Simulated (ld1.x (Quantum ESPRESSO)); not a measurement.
## Cutoff test, americium, TM

americium, norm-conserving Troullier–Martins (Kleinman–Bylander form), made with ld1.x (Quantum ESPRESSO) 7.5 (LDA (PZ), scalar-relativistic). Core [Xe] 4f14 5d10, reference 5f6 6s2 6p6 6d0 7s0 7p0 (charge +3). Waves: 6s (bound): rc 1.80 bohr; 6p (bound): rc 1.80 bohr; 5f (bound): rc 1.45 bohr; 6d (bound, empty): rc 2.95 bohr. Local part: the d channel. Core correction: none.

The pseudo-atom Hamiltonian at the reference potential is diagonalised in spherical Bessel functions j_l(qr) that vanish at 20 bohr, with q² up to the cutoff. All-electron valence levels (Ry): 6s -5.7395, 7s -1.6943, 6p -3.5995, 7p -1.2013, 5f -2.1900, 6d -1.7039.

**Question.** How do the lowest levels (Ry) of each channel move with the cutoff, and are there ghosts?

**Answer.**

```
cutoff (Ry)     s #1     s #2     s #3     p #1     p #2     p #3     f #1     f #2     d #1  Σ f·Δε (mRy)
          8  -5.4575  -1.8651  -0.8610  -3.5091  -1.1976  -0.6088  -0.7478  -0.4318  -1.6853        9759.1
         12  -5.5692  -1.8846  -0.8908  -3.5181  -1.2111  -0.6157  -0.7681  -0.4407  -1.7032        9359.8
         18  -5.6993  -1.8856  -0.9017  -3.5561  -1.2129  -0.6160  -0.7855  -0.4484  -1.7039        8767.5
         30  -5.7173  -1.8857  -0.9024  -3.5954  -1.2170  -0.6169  -0.8498  -0.4758  -1.7039        8109.9
         40  -5.7319  -1.8857  -0.9032  -3.5960  -1.2170  -0.6170  -1.0107  -0.5307  -1.7039        7111.8
         50  -5.7382  -1.8858  -0.9035  -3.5982  -1.2172  -0.6170  -1.3849  -0.5965  -1.7039        4840.6
         60  -5.7385  -1.8858  -0.9035  -3.5992  -1.2173  -0.6170  -1.7171  -0.6242  -1.7039        2840.6
         80  -5.7392  -1.8858  -0.9035  -3.5994  -1.2173  -0.6170  -2.0945  -0.6429  -1.7039         573.9
        110  -5.7395  -1.8858  -0.9035  -3.5995  -1.2173  -0.6170  -2.1859  -0.6463  -1.7039          24.6
        140  -5.7395  -1.8858  -0.9035  -3.5995  -1.2173  -0.6170  -2.1898  -0.6465  -1.7039           0.7
        180  -5.7395  -1.8858  -0.9035  -3.5995  -1.2173  -0.6170  -2.1899  -0.6465  -1.7039           0.4
        400  -5.7395  -1.8858  -0.9035  -3.5995  -1.2173  -0.6170  -2.1900  -0.6465  -1.7039           0.0
```

Result: no extra level below or beside the all-electron valence levels (s, p, f, d tested); 10 mRy is reached at 120 Ry and 1 mRy at 140 Ry.

Its largest configuration-test error is +2628 meV.

Timing: the run behind this took 3.3 s of wall time on one thread (processor not recorded).
